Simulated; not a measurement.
Isoelectronic series with 8 electrons, all held in the configuration [He] 2s2 2p4, which need not be the ground one along the series. Calculated with a radial shooting solver on a logarithmic mesh with Libxc functionals: scalar-relativistic Kohn-Sham, PBE, spin-unpolarised, spherical densities, finite nucleus; Fermi nuclear charge, rms radius of each element as measured or else 0.836 A^(1/3) + 0.57 fm. Total energies (hartree) and orbital eigenvalues (eV) (* marks an orbital that is empty in some or all of the ions):

[
 {"ion": "Dy58+", "E (hartree)": "-7679.0558", "3s*": "-5774.153", "2p": "-12806.62", "2s": "-13724.98"},
 {"ion": "W66+", "E (hartree)": "-9865.6260", "3s*": "-7553.545", "2p": "-16556.28", "2s": "-17965.20"},
 {"ion": "Pb74+", "E (hartree)": "-12403.3724", "3s*": "-9640.258", "2p": "-20843.03", "2s": "-22985.96"},
 {"ion": "Th82+", "E (hartree)": "-15338.6867", "3s*": "-12078.09", "2p": "-25693.76", "2s": "-28924.68"},
 {"ion": "Cf90+", "E (hartree)": "-18737.3421", "3s*": "-14929.10", "2p": "-31139.47", "2s": "-35980.31"},
 {"ion": "Sg98+", "E (hartree)": "-22690.4272", "3s*": "-18280.88", "2p": "-37215.87", "2s": "-44439.96"},
 {"ion": "Fl106+", "E (hartree)": "-27332.5272", "3s*": "-22262.99", "2p": "-43963.91", "2s": "-54740.23"}
]

Run times: 7 timed runs behind this needed 0.03 to 0.04 s of wall time each (median 0.04 s), on one thread (processor not recorded).
